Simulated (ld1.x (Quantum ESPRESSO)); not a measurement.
# Building the PAW potential for Ru (LDA (PZ), non-relativistic).

Input for ld1.x (Quantum ESPRESSO) 7.5:

```
&input
   title='Ru', zed=44., rel=0, dft='PZ', iswitch=3,
   config='[Kr] 4d7 5s1 5p0',
   nld=3, rlderiv=4.45, eminld=-2.0, emaxld=5.0, deld=0.02
 /
 &inputp
   pseudotype=3, lpaw=.true., tm=.true., lloc=-1, rcloc=2.75,
   nlcc=.true., new_core_ps=.true.,
   which_augfun='PSQ', rmatch_augfun_nc=.true.,
   file_pseudopw='Ru.UPF', file_wfcaegen='ae.wfc', file_wfcncgen='nc.wfc', file_beta='beta', file_chi='chi', file_wfcusgen='us.wfc'
 /
6
5S  1  0   1.00   0.00  1.85  2.20  0.0
5S  1  0   0.00   0.80  1.85  2.20  0.0
5P  2  1   0.00   0.00  3.85  4.10  0.0
5P  2  1   0.00   1.35  3.85  4.10  0.0
4D  3  2   7.00   0.00  1.90  2.10  0.0
4D  3  2   0.00   0.80  1.90  2.10  0.0
 &test
   configts(1)='4d7 5s1 5p0'
 /
```

Command:

```bash
ld1.x < Ru.in > Ru.out
```

The program printed (shortened: banner, matrices, multipoles, cross overlaps and the repeated all-electron block are left out):

```
[... start of the log left out ...]
       Zero norm: self consistency problem; state:  2 (l=  0, j=0.0)
       Zero norm: self consistency problem; state:  1 (l=  2, j=0.0)
       Zero norm: self consistency problem; state:  2 (l=  0, j=0.0)
       Zero norm: self consistency problem; state:  1 (l=  2, j=0.0)
       Zero norm: self consistency problem; state:  2 (l=  0, j=0.0)
       Zero norm: self consistency problem; state:  1 (l=  2, j=0.0)
       Zero norm: self consistency problem; state:  2 (l=  0, j=0.0)
       Zero norm: self consistency problem; state:  1 (l=  2, j=0.0)
       Zero norm: self consistency problem; state:  2 (l=  0, j=0.0)
       Zero norm: self consistency problem; state:  1 (l=  2, j=0.0)
       Zero norm: self consistency problem; state:  2 (l=  0, j=0.0)
       Zero norm: self consistency problem; state:  1 (l=  2, j=0.0)
       Zero norm: self consistency problem; state:  2 (l=  0, j=0.0)
       Zero norm: self consistency problem; state:  1 (l=  2, j=0.0)
       Zero norm: self consistency problem; state:  2 (l=  0, j=0.0)
       Zero norm: self consistency problem; state:  1 (l=  2, j=0.0)
       Zero norm: self consistency problem; state:  2 (l=  0, j=0.0)
       Zero norm: self consistency problem; state:  1 (l=  2, j=0.0)
       Zero norm: self consistency problem; state:  2 (l=  0, j=0.0)
       Zero norm: self consistency problem; state:  1 (l=  2, j=0.0)
       Zero norm: self consistency problem; state:  2 (l=  0, j=0.0)
       Zero norm: self consistency problem; state:  1 (l=  2, j=0.0)
       Zero norm: self consistency problem; state:  2 (l=  0, j=0.0)
       Zero norm: self consistency problem; state:  1 (l=  2, j=0.0)
       Zero norm: self consistency problem; state:  2 (l=  0, j=0.0)
       Zero norm: self consistency problem; state:  1 (l=  2, j=0.0)
       Zero norm: self consistency problem; state:  2 (l=  0, j=0.0)
       Zero norm: self consistency problem; state:  1 (l=  2, j=0.0)
       Zero norm: self consistency problem; state:  2 (l=  0, j=0.0)

 %%%%%%%%%%%%%%%%%%%%%%%%%%%%%%%%%%%%%%%%%%%%%%%%%%%%%%%%%%%%%%%%%%%%%%%%%%%%%%
     Error in routine run_pseudo (1):
     Errors in PS-KS equation
 %%%%%%%%%%%%%%%%%%%%%%%%%%%%%%%%%%%%%%%%%%%%%%%%%%%%%%%%%%%%%%%%%%%%%%%%%%%%%%

     stopping ...
```

The run stopped because the pseudo-atom solver did not find the valence states with the expected number of nodes, which is the usual sign of a ghost state.

The run took about 1.3 s on one core of a shared server CPU.
